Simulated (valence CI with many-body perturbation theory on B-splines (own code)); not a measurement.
**Db LXXXII: key properties**

Calculated by valence CI with perturbative core correlation (CI+MBPT): six valence electrons over a frozen Dirac-Fock core [Ar], a basis of 7 s, 7 p, 8 d, 6 f, 4 g, 1 h functions for each j, with the one-electron correlation potential Σ1, the two-electron term Σ2, the three-electron term Σ3, Breit, model QED; selected CI, second order for the rest, scaled by the run's own slope (own B-spline code, finite nucleus).

The last digits are not significant, and no measured levels were compared; by estimate large intervals hold to a few tenths of a per cent, small ones and those within an open d or f shell to about a per cent. Among the levels kept, up to 400 cm⁻¹ of a level comes from second order outside the variational space, and about a tenth of that is noise between levels of different J, which matters for small intervals. The list stops below the first excitations out of the core. Only levels of the ground parity were solved; by the run's estimate the other parity begins above the list, which can be wrong where configurations are misplaced.

Levels are named by their leading jj configuration (3d3/2^4 stands for four electrons in 3d with j = 3/2), which in mixed levels can hold well under half, so a name can repeat and another be missing.

Rates and lifetimes use the calculated energies. Strong lines usually hold to 10 to 20 %, long lifetimes can be off by a factor of two.

What is the ground level?

(3d3/2^4 3d5/2^2) J=4, composition 43 % 3d⁶ ³F + 22 % 3d⁶ ⁵D + 17 % 3d⁶ ¹G, g = 1.188.

Name the longest-lived excited levels whose lifetime is computed, and their main decay.

(3d3/2^4 3d5/2^2) J=2 at 1.054 Ry lives 9.84 s, mostly by E2 to (3d3/2^4 3d5/2^2) J=4; (3d3/2^4 3d5/2^2) J=0 at 3.541 Ry lives 34.2 ms, mostly by E2 to (3d3/2^4 3d5/2^2) J=2; (3d3/2^3 3d5/2^3) J=6 at 26.718 Ry lives 28.1 μs, mostly by E2 to (3d3/2^4 3d5/2^2) J=4.

How well does LS coupling describe the low levels?

Among the lowest 15 levels the leading LS term, summed over configurations, holds 50 % on average. For single configurations the figures are 50 % in LS and 100 % in jj coupling. Terms mix most in the J = 2 level at 30.032 Ry, where the leading one holds 33 %.

What is the ionisation energy?

11243 eV; NIST lists 11240 ± 160 eV (theoretical).

The calculation behind this took 3.7 min of wall time on one thread of Intel Xeon at 2.3 GHz. The host was shared with other jobs, which can slow a run.
